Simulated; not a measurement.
Results of a calculation; reference values are marked as such.
All-electron atom: Bi+ in [Hg] 6p2.

Level of theory: Dirac Kohn-Sham, LDA (Slater exchange, Perdew-Wang correlation), spin-unpolarised, spherical densities, finite nucleus; open shells fill j = l - 1/2 first; Fermi nuclear charge, rms radius 5.5211 fm (a radial shooting solver on a logarithmic mesh with Libxc functionals).

Energy parts (eV):
| part | energy |
|---|---|
| total | -586763.83 |
| kinetic | 685150.74 |
| electron-nucleus | -1486577.43 |
| Hartree | 225186.21 |
| exchange-correlation | -10523.36 |

Orbitals (lengths in bohr, moments of r in powers of bohr; r(max) is where P^2 peaks):
orbital  occ.  eigenvalue (eV)       <r^4>    r(max)    <1/r>      <r>
1s1/2       2        -90388.16   3.340e-07  0.009669    103.1  0.01581
2s1/2       2        -16234.60  0.00004760   0.05647    25.55  0.06583
2p1/2       2        -15610.95  0.00002793   0.04119    25.53  0.05390
2p3/2       4        -13294.00  0.00004568   0.04903    20.24  0.06294
3s1/2       2        -3923.400    0.001716    0.1589    9.366   0.1712
3p1/2       2        -3639.009    0.001481    0.1478    9.285   0.1616
3p3/2       4        -3120.365    0.002125    0.1637    7.899   0.1781
3d3/2       4        -2649.523    0.001387    0.1268    7.802   0.1545
3d5/2       6        -2539.457    0.001544    0.1312    7.496   0.1595
4s1/2       2        -905.0469     0.03731    0.3566    3.986   0.3772
4p1/2       2        -781.0632     0.03912    0.3537    3.880   0.3779
4p3/2       4        -652.9902     0.05528    0.3858    3.397   0.4128
4d3/2       4        -450.1110     0.06303    0.3763    3.204   0.4163
4d5/2       6        -426.1985     0.06979    0.3860    3.096   0.4274
5s1/2       2        -164.4867      0.8602    0.7711    1.673   0.8311
4f5/2       6        -162.5971      0.1014    0.3394    2.766   0.4381
4f7/2       8        -157.1019      0.1072    0.3438    2.725   0.4443
5p1/2       2        -121.2713       1.147    0.8059    1.552   0.8843
5p3/2       4         -96.3784       1.708    0.8827    1.374   0.9749
5d3/2       4         -36.0494       4.842     1.017    1.090    1.211
5d5/2       6         -33.0301       5.648     1.048    1.048    1.255
6s1/2       2         -21.6377       40.04     1.862   0.6035    2.135
6p1/2       2         -12.8449       91.89     2.182   0.4924    2.586
6p3/2       0         -10.5636       146.8     2.463   0.4319    2.913
7s1/2       0          -4.5727        1739     4.948   0.2290    5.526
6d3/2       0          -3.0569        1827     4.285   0.2347    5.291
6d5/2       0          -2.9579        2040     4.419   0.2280    5.447
7p1/2       0          -2.8772        4970     6.284   0.1794    7.112
7p3/2       0          -2.5451        7418     6.990   0.1618    7.873
5f5/2       0          -0.9284      105200     13.00  0.08039    14.86
5f7/2       0          -0.9283      105300     13.00  0.08035    14.86

The highest occupied level is 6p1/2 at -12.845 eV. For comparison, the ionisation energy in NIST's Atomic Spectra Database is 16.703 eV (measured). In exact Kohn-Sham theory the highest level is minus the ionisation energy, but local and semilocal functionals leave it too shallow, through self-interaction and a potential that decays too fast; potentials with the right tail come closer. The density falls to 0.001 e/bohr^3 at r = 4.20 bohr.

Beside tabulated values, note that spin-unpolarised runs miss the spin-polarisation part of the exchange energy of open shells.

Cost: the run behind this needed 0.17 s on one thread (processor not recorded).
